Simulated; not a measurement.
`C=C[C](=C)[AlH2]` + `[CH3][Al]([OH])[CH2]Cl` → `[CH3][Al]([AlH2])[CH2]Cl` + `C=CC(=C)O`  (formal exchange of groups at the Al–C bond)

Calculated with an electronic-structure code (gas phase, PBE0-D4/def2-TZVP geometries, no zero-point term in ΔE). CCSD(T)/CBS adds triple-zeta CCSD(T) − MP2 to the extrapolated MP2 energy (def2 sets, frozen cores). Functionals use def2-TZVPP. Each species was taken in one conformer, which may not be the lowest. Close contacts that the SMILES don't draw, and that count in the energies: Cl···Al 2.60 Å in `[CH3][Al]([OH])[CH2]Cl`; Cl···Al 2.50 Å in `[CH3][Al]([AlH2])[CH2]Cl`.

CCSD(T)/CBS gives +46.6 kcal/mol.

Question: Another level gave +46.2 kcal/mol. Which?
A. r2SCAN/def2-TZVPP
B. PBE0-D4/def2-TZVPP
C. HF/def2-TZVPP
D. PBE/def2-TZVPP

Answer: C. HF/def2-TZVPP 46.2, PBE0-D4 40.3, PBE 38.6, r2SCAN 43.7 kcal/mol.

Largest T1 diagnostic among the species: 0.012.

The D4 term adds +0.8 kcal/mol with B3LYP and +0.4 kcal/mol with PBE0; it sums over pairs of atoms, weighted by their polarisabilities, and B3LYP, whose exchange is more repulsive, gets the larger term. From PBE to PBE0 (25 % exact exchange), in def2-TZVPP and without D4, ΔE moves by +1.3 kcal/mol.

B3LYP here is the variant with VWN-RPA as its local correlation; programs differ in this.

CCSD(T)/CBS has its own doubt, a few kJ/mol and more with outer-core shells, so smaller differences from it don't rank the levels.

Wall times of runs on species here (11 to 12 atoms): PBE0-D4/def2-TZVPP single point (4 runs), 2.2 to 7 s each on 2 to 4 threads; CCSD(T)/def2-TZVPP single point (4 runs), 15 s to 5.1 min each on 2 to 4 threads, plus one NVIDIA H100 GPU for one of the runs. They ran on various AMD EPYC, Arm Neoverse and Intel Xeon processors. The hosts and some GPUs were shared, and the program was a development build.
